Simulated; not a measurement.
Computed with an electronic-structure code on PBE0-D4/def2-TZVP structures; ΔE is electronic, products minus reactants. CCSD(T)/CBS adds triple-zeta CCSD(T) − MP2 to the extrapolated MP2 energy (def2 sets, frozen cores). Functionals use def2-TZVPP. Each species was taken in one conformer, which may not be the lowest.

`[SiH3][SiH2][SiH]1[CH2][AlH]1` + `CN[SiH2]F` → `CN([SiH3])[SiH2]F` + `[SiH3][SiH]1[CH2][AlH]1`  (cleavage of the Si–Si bond)

| level | ΔE (kcal/mol) |
| --- | --- |
| PBE-D4 | -5.2 |
| PBE0 | -5.9 |
| CCSD(T)/def2-TZVPP | -10.2 |
| CCSD/CBS(def2) | -10.2 |

(1) What does CCSD(T)/CBS give? (Best estimate.)

Largest T1 diagnostic among the species: 0.014.

## Answers

(1) Computed: -9.9 kcal/mol. The listed levels differ from it by 4.7, 4.0, -0.3, -0.3 kcal/mol.

From PBE to PBE0 (25 % exact exchange), in def2-TZVPP and without D4, ΔE moves by −1.3 kcal/mol. The D4 term adds −1.0 kcal/mol with B3LYP and −0.5 kcal/mol with PBE0; it sums over pairs of atoms, weighted by their polarisabilities, and B3LYP, whose exchange is more repulsive, gets the larger term.

B3LYP here is the variant with VWN-RPA as its local correlation; programs differ in this.

CCSD(T)/CBS has its own doubt, a few kJ/mol and more with outer-core shells, so smaller differences from it don't rank the levels.

Wall times of runs on species here (10 to 14 atoms): PBE-D4/def2-TZVPP single point (4 runs), 2.1 to 3.9 s each on 2 to 4 threads; CCSD(T)/def2-TZVPP single point (4 runs), 12 s to 10 min each on 2 to 4 threads, plus one NVIDIA H100 GPU for one of the runs. They ran on various AMD EPYC and Intel Xeon processors. The hosts and some GPUs were shared, so the times are rough. The program was a development build.
